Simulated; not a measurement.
Reaction (ligand exchange at a B–C bond): `BC(C)[SeH]` + `CN[SiH3]` → `BN(C)[SiH3]` + `CC[SeH]`

Program: an electronic-structure code. Geometries: PBE0-D4/def2-TZVP. ΔE: electronic, gas phase. CBS: MP2 limit from def2 TZ/QZ plus the TZ coupled-cluster correction, frozen cores. DFT in def2-TZVPP. B3LYP here is the variant with VWN-RPA as its local correlation; programs differ in this. For Se outer-core shells are correlated without core-valence functions, which leaves a few kJ/mol of doubt a bond. Scalar relativity is left out up to krypton. One conformer a species, not always the lowest.

```
             level  ΔE (kJ/mol)  difference from CCSD(T)/CBS
            PBE-D4       -149.6                         -0.2
         r2SCAN-D4       -149.8                         -0.4
          B3LYP-D4       -150.8                         -1.4
           ωB97X-V       -146.4                          3.0
           ωB97M-V       -148.5                          0.9
            B2PLYP       -152.0                         -2.6
            r2SCAN       -149.7                         -0.3
              PBE0       -147.4                          2.0
     HF/def2-TZVPP       -143.3                          6.1
SCS-MP2/def2-TZVPP       -151.2                         -1.8
   CCSD/def2-TZVPP       -149.5                         -0.1
     HF/def2-QZVPP       -143.2                          6.2
    MP2/def2-QZVPP       -150.8                         -1.4
SCS-MP2/def2-QZVPP       -149.8                         -0.4
      HF/CBS(def2)       -143.2                          6.2
     MP2/CBS(def2)       -149.8                         -0.4
       CCSD(T)/CBS       -149.4                            0
```

Largest T1 diagnostic among the species: 0.012.

In def2-TZVPP, CCSD(T) changes the Hartree–Fock value by −8.5 kJ/mol (the triples alone add −2.3 kJ/mol) and MP2 changes it by −8.9 kJ/mol.

CCSD(T)/CBS has its own doubt, a few kJ/mol and more with outer-core shells, so smaller differences from it don't rank the levels.

Wall-clock times of runs on species here (9 to 12 atoms): PBE-D4/def2-TZVPP single point (4 runs), 2.2 to 4.6 s each on 2 to 4 threads; B3LYP-D4/def2-TZVPP single point (4 runs), 4 to 8 s each on 2 to 4 threads; wB97X-V/def2-TZVPP single point (4 runs), 7 to 14 s each on 2 to 4 threads; wB97M-V/def2-TZVPP single point (4 runs), 10 to 21 s each on 2 to 4 threads; PBE0-D4/def2-TZVP relaxation (4 runs), 22 to 52 s each on 2 to 4 threads; PBE0-D4/def2-TZVP vibrational analysis (3 runs), 2.3 to 3.8 min each on 2 threads. The processor was Arm Neoverse V2 (where recorded). Some hosts were shared with other jobs. The program was a development build.
